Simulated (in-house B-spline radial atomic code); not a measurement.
**The einsteinium ion Es³⁺: [Rn] 5f10**

Method: Dirac-Kohn-Sham BHandHLYP, spherical fractional occupations, Fermi nucleus of rms radius 5.85048 fm. Calculated with a B-spline radial code for spherical atoms.

Effective charges: Z_r = [3n² - l(l+1)]/(2<r>) from the radius, Z_e = n√(-2ε) from the energy, and Slater's rules. Values are occupation-weighted means over j. An effective charge above Z reflects the relativistic contraction of the inner shells.

| shell | electrons | ε (eV) | <r> (bohr) | Z_r | Z_e | Slater |
| --- | --- | --- | --- | --- | --- | --- |
| 1s | 2 | -139060 | 0.0122 | 122.92 | 101.10 | 98.70 |
| 2s | 2 | -26852 | 0.05031 | 119.27 | 88.85 | 94.85 |
| 2p | 6 | -22268 | 0.04775 | 104.70 | 80.91 | 94.85 |
| 3s | 2 | -7003 | 0.1314 | 102.71 | 68.06 | 87.75 |
| 3p | 6 | -5721.9 | 0.1363 | 91.74 | 61.52 | 87.75 |
| 3d | 10 | -4495.8 | 0.1263 | 83.16 | 54.53 | 77.85 |
| 4s | 2 | -1905 | 0.2838 | 84.56 | 47.33 | 71.25 |
| 4p | 6 | -1478 | 0.3061 | 75.14 | 41.69 | 71.25 |
| 4d | 10 | -1021.3 | 0.3194 | 65.75 | 34.66 | 59.85 |
| 4f | 14 | -590.74 | 0.3102 | 58.03 | 26.36 | 48.45 |
| 5s | 2 | -468.15 | 0.5803 | 64.62 | 29.33 | 41.35 |
| 5p | 6 | -328.38 | 0.6511 | 56.06 | 24.56 | 41.35 |
| 5d | 10 | -172.61 | 0.7594 | 45.43 | 17.81 | 27.85 |
| 6s | 2 | -93.335 | 1.273 | 42.42 | 15.71 | 12.75 |
| 6p | 6 | -57.746 | 1.559 | 33.99 | 12.36 | 12.75 |
| 5f | 10 | -35.269 | 1.098 | 28.69 | 8.05 | 17.85 |

The least bound orbital is 5f7/2 at -34.45 eV, while the most diffuse is 6p3/2 (<r> = 1.639 bohr against 1.112 bohr): energy order and size order differ.

Spin-orbit splittings of the orbital energies (j = l + 1/2 above j = l - 1/2 when positive): 2p 5552 eV, 3p 1310 eV, 3d 252.7 eV, 4p 356 eV, 4d 63.75 eV, 4f 17.49 eV, 5p 91.15 eV, 5d 13.77 eV, 6p 15.66 eV, 5f 1.921 eV.

For the 1s electron the small component carries 15.1 % of the norm, the zero-frequency Breit interaction raises the level by 663.3 eV, self-energy by 475.7 eV, and vacuum polarisation lowers it by 133 eV.

Caution: exact exchange at fractional occupations of open shells leaves self-interaction of up to several eV.

Time and hardware: the run behind this took 5.6 s of wall time on one thread (processor not recorded).
